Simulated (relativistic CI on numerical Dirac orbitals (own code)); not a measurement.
## Electric-dipole transitions in Mc XXXIX

Computed by Dirac-Coulomb-Breit CI, separate exchange-only KLI orbitals for each configuration, model QED (radiative potential, 1s self-energy scaled to tabulated hydrogen-like ionisation energies up to Z = 110 and extrapolated), unscaled Slater integrals (own radial code, finite nucleus).

CI space (outside the closed core [Kr] 4d10 4f14): 5s2 5p6 5d9, 5s2 5p6 5d8 5f, 5s2 5p5 5d10, 5s2 5p6 5d8 6s, 5s2 5p6 5d8 5g, 5s2 5p5 5d9 5f, 5s 5p6 5d10, 5s2 5p6 5d7 5f 6s, 5s2 5p6 5d8 6p, 5s2 5p5 5d9 5g, 5s 5p6 5d9 5f, 5s2 5p6 5d7 6s 6p, 5s2 5p6 5d8 6d, 5s2 5p5 5d9 6s, 5s2 5p6 5d7 6s2, 5s2 5p6 5d6 5f 6s2, 5s2 5p6 5d6 5g 6s2, 5s2 5p5 5d7 5f 6s2. Double excitations out of closed p, d and f shells are left out; levels of such configurations are missing from the list, as are those of other unlisted configurations, and high levels can miss mixing partners.

```
λ vac (Å)                         Lower                         Upper   A (s⁻¹)        gf  Branching (%)
   33.162        5s2 5p6 5d9 2D_5/2 [1]  5s2 5p6 5d8 6p 2F°_7/2 [113]  3.60e+12  4.75e+00           99.2
   33.170        5s2 5p6 5d9 2D_5/2 [1]  5s2 5p6 5d8 6p 2P°_3/2 [112]  3.49e+12  2.30e+00           99.1
   33.334        5s2 5p6 5d9 2D_3/2 [2]  5s2 5p6 5d8 6p 2D°_3/2 [115]  5.38e+12  3.58e+00           99.4
   33.370        5s2 5p6 5d9 2D_5/2 [1]  5s2 5p6 5d8 6p 2D°_5/2 [110]  2.87e+12  2.88e+00           99.0
   41.405        5s2 5p6 5d9 2D_5/2 [1]   5s2 5p6 5d8 5f 2P°_3/2 [77]  1.19e+13  1.22e+01           99.9
   41.497        5s2 5p6 5d9 2D_5/2 [1]   5s2 5p6 5d8 5f 2F°_7/2 [76]  1.18e+13  2.43e+01          100.0
   41.584        5s2 5p6 5d9 2D_3/2 [2]  5s2 5p6 5d8 5f 2F°_5/2 [102]  1.24e+13  1.92e+01          100.0
   41.635        5s2 5p6 5d9 2D_5/2 [1]   5s2 5p6 5d8 5f 2D°_5/2 [75]  1.09e+13  1.70e+01           99.9
   42.328        5s2 5p6 5d9 2D_3/2 [2]  5s2 5p6 5d8 5f 2D°_3/2 [101]  9.77e+12  1.05e+01          100.0
   45.381        5s2 5p6 5d9 2D_3/2 [2]   5s2 5p6 5d8 5f 2P°_1/2 [90]  4.60e+12  2.84e+00          100.0
   47.888    5s2 5p6 5d8 5f 2F°_5/2 [3]   5s2 5p5 5d9 5f 4D_3/2 [180]  1.45e+12  1.99e+00           31.2
   49.071    5s2 5p6 5d8 5f 4G°_9/2 [7]   5s2 5p6 5d8 5g 2G_9/2 [175]  7.86e+11  2.84e+00           22.4
   49.309   5s2 5p6 5d8 5f 4H°_11/2 [9]   5s2 5p6 5d8 5g 2G_9/2 [175]  1.02e+12  3.72e+00           29.1
   49.566   5s2 5p6 5d8 5f 2I°_13/2 [6]  5s2 5p6 5d8 5g 2H_11/2 [167]  8.38e+11  3.71e+00           26.7
   49.712    5s2 5p6 5d8 5f 4G°_9/2 [7]  5s2 5p6 5d8 5g 2H_11/2 [167]  8.74e+11  3.89e+00           27.9
   49.913  5s2 5p6 5d8 5f 4H°_13/2 [18]  5s2 5p5 5d9 5f 4G_11/2 [188]  1.37e+12  6.15e+00           36.2
   49.956   5s2 5p6 5d8 5f 4H°_11/2 [9]  5s2 5p6 5d8 5g 2H_11/2 [167]  1.04e+12  4.67e+00           33.1
   50.256  5s2 5p6 5d8 5f 4I°_15/2 [15]  5s2 5p5 5d9 5f 4H_13/2 [182]  1.80e+12  9.56e+00           51.2
   50.625   5s2 5p6 5d8 5f 2H°_9/2 [13]  5s2 5p6 5d8 5g 2I_11/2 [168]  1.35e+12  6.22e+00           59.7
   50.643   5s2 5p6 5d8 5f 4H°_11/2 [9]  5s2 5p6 5d8 5g 2I_13/2 [163]  9.42e+11  5.07e+00           50.2
   51.061   5s2 5p6 5d8 5f 2I°_13/2 [6]  5s2 5p6 5d8 5g 2K_15/2 [156]  1.51e+12  9.44e+00           93.4
   51.135  5s2 5p6 5d8 5f 2H°_11/2 [21]  5s2 5p5 5d9 5f 4H_13/2 [182]  1.00e+12  5.50e+00           28.4
   51.183        5s2 5p6 5d9 2D_3/2 [2]   5s2 5p6 5d8 5f 4G°_5/2 [72]  7.35e+11  1.73e+00           83.4
   51.225        5s2 5p6 5d9 2D_5/2 [1]   5s2 5p6 5d8 5f 2F°_5/2 [29]  7.33e+11  1.73e+00          100.0
   51.266        5s2 5p6 5d9 2D_5/2 [1]   5s2 5p6 5d8 5f 2G°_7/2 [28]  6.75e+11  2.13e+00          100.0
   51.479  5s2 5p6 5d8 5f 4G°_11/2 [23]  5s2 5p5 5d9 5f 4G_11/2 [188]  1.23e+12  5.85e+00           32.4
   52.112   5s2 5p6 5d8 5f 2I°_13/2 [6]  5s2 5p5 5d9 5f 2H_11/2 [147]  1.22e+12  5.94e+00           83.4
   52.452  5s2 5p6 5d8 5f 4H°_13/2 [18]  5s2 5p6 5d8 5g 4I_15/2 [164]  1.30e+12  8.58e+00           66.7
   52.916  5s2 5p6 5d8 5f 4G°_11/2 [23]  5s2 5p6 5d8 5g 4H_13/2 [174]  1.28e+12  7.53e+00           64.7
   53.050  5s2 5p6 5d8 5f 4I°_15/2 [15]  5s2 5p6 5d8 5g 4K_17/2 [157]  1.46e+12  1.11e+01          100.0
```

Terms are leading LS components. Brackets give the number of a level in order of energy, since labels repeat. The list gives strong lines, with weight on those to low levels, without lines whose two gauges differ by over a factor of 2.5, among the lowest 200 of 3147 levels, so that lines to higher ones, which can be the strongest, are missing. Levels whose partners in the same complex of configurations lie outside the list can be far off, and so can their lines. Rates are taken at the computed energies, electric ones in the length gauge.

At this charge energies of transitions that change n are usually good to better than 1 %, and those within a shell (Δn = 0) to a few per cent.

LS names give the leading component of a level, which can be under half, so a name can repeat, a term be missing and a line seem to break the LS rules.

The run behind this took 2.1 s (wall time) on one thread of Intel Xeon 6975P-C (Granite Rapids). The host was shared with other jobs, which can slow a run.
